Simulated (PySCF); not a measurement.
Compound: C₇H₁₀N₂S.
SMILES with atom numbers: `[CH3:1][CH2:2][c:3]1[cH:4][cH:5][n:6][n:7][c:8]1[S:9][CH3:10]`

Definitions: NICS(0) = −σiso at the ring centroid; NICS(1) = −σiso and NICS(1)zz = −σzz at ±1 Å along the ring normal z. Level: GIAO PBE0/pcSseg-1 (PySCF, non-relativistic, gas phase) on the GFN2-xTB geometry, one conformer.

Ring bond lengths (Å), with Mayer bond orders in brackets: C3–C4 1.379 (1.50), C4–C5 1.397 (1.31), C5–N6 1.315 (1.54), N6–N7 1.300 (1.33), N7–C8 1.322 (1.43), C8–C3 1.412 (1.20).

Problem. What do the NICS probes read (ppm)?

Solution. 
```tsv
ring	type	NICS(0)	NICS(1), two faces	NICS(1)zz, two faces	rms pucker (Å)	centre to ring atoms, mean (Å)
C3–C4–C5–N6–N7–C8	6-membered ring with 2 N; formal bonds all aromatic	-5.0	-10.6 / -10.5	-25.1 / -24.6	0.00	1.35
```

Problem. What do they say, and how far can they be read as aromaticity?

Solution. 
- C3–C4–C5–N6–N7–C8: mean NICS(1)zz -24.8 ppm, shielded. The ring is flat and has no four-coordinate atom; by the NICS criterion it is aromatic. NICS(0) lies 6 ppm above the mean NICS(1).

Problem. And the bond-length index? HOMA takes Krygowski's 1993 parameters.

Solution. 
- C3–C4–C5–N6–N7–C8: HOMA 0.96; the largest term is that of C8–C3, α(R − Ropt)² = 0.14. The geometric and the magnetic index point the same way.

Problem. At the second NICS(1) probe listed for ring C3–C4–C5–N6–N7–C8, 1 Å off the ring, what do the in-plane components average?

Solution. The isotropic value is a third of the trace: (3 × -10.5 − (-24.6))/2 = -3.4 ppm.

Problem. Give the inner angles of the rings and the Hirshfeld charges of the ring atoms.

Solution. 
- C3–C4–C5–N6–N7–C8: C3 115.1° (+0.012 e), C4 118.1° (-0.039 e), C5 122.6° (+0.001 e), N6 120.3° (-0.115 e), N7 120.7° (-0.098 e), C8 123.1° (+0.034 e); sum 720.0° against 720° for a flat convex ring.

Problem. What are the shieldings of the ring atoms and their hydrogens in the same run (means over atoms taken as equivalent)?

Solution. 
```json
{"atoms": "C3", "environment": "substituted aromatic carbon", "σ isotropic (ppm)": "42.1"}
{"atoms": "C4", "environment": "aromatic CH carbon", "σ isotropic (ppm)": "58.6"}
{"atoms": "C5", "environment": "aromatic CH next to a ring nitrogen", "σ isotropic (ppm)": "35.4"}
{"atoms": "N6", "environment": "pyridine-type nitrogen", "σ isotropic (ppm)": "-186.0"}
{"atoms": "N7", "environment": "pyridine-type nitrogen", "σ isotropic (ppm)": "-163.7"}
{"atoms": "C8", "environment": "substituted aromatic carbon", "σ isotropic (ppm)": "19.1"}
{"atoms": "H on C4", "environment": "aromatic hydrogen", "σ isotropic (ppm)": "24.69"}
{"atoms": "H on C5", "environment": "aromatic hydrogen", "σ isotropic (ppm)": "22.59"}
```

Shape of the structure used: `[CH3:1][CH2:2][c:3]1[cH:4][cH:5][n:6][n:7][c:8]1[S:9][CH3:10]`: C1–C2–C3–C4 95°, N7–C8–S9–C10 1°.

The PBE0/pcSseg-1 NMR shielding run behind this (20 atoms in its input) took 47 s of wall time on one thread (processor not recorded).
